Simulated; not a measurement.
Question: The mean radii <r> (bohr) of the occupied orbitals of an atom or ion are listed with their occupations. All-electron calculation, scalar-relativistic Kohn-Sham, PBE, spin-unpolarised, spherical densities, point nucleus. Program: a radial shooting solver on a logarithmic mesh with Libxc functionals.

orbital  occ.      <r>
1s          2  0.01503
2s          2  0.06321
2p          6  0.05799
3s          2   0.1631
3p          6   0.1659
3d         10   0.1505
4s          2   0.3560
4p          6   0.3808
4d         10   0.3972
4f         14   0.4026
5s          2   0.7461
5p          6   0.8257
5d          4   0.9422

Name the element and its charge.

Answer: Z = 86, radon, charge +14: Rn14+ in [Xe] 4f14 5d4. The 1s radius gives Z: for a bare nucleus <r> = (2 gamma + 1)/(2Z) with gamma = sqrt(1 - (Z/c)^2), 0.01487 bohr for Z = 86, and screening makes it slightly larger (0.01503 here). The occupations add up to 72, and the charge is Z minus that.

Cost: the run behind this took 0.22 s of wall time on one thread (processor not recorded).
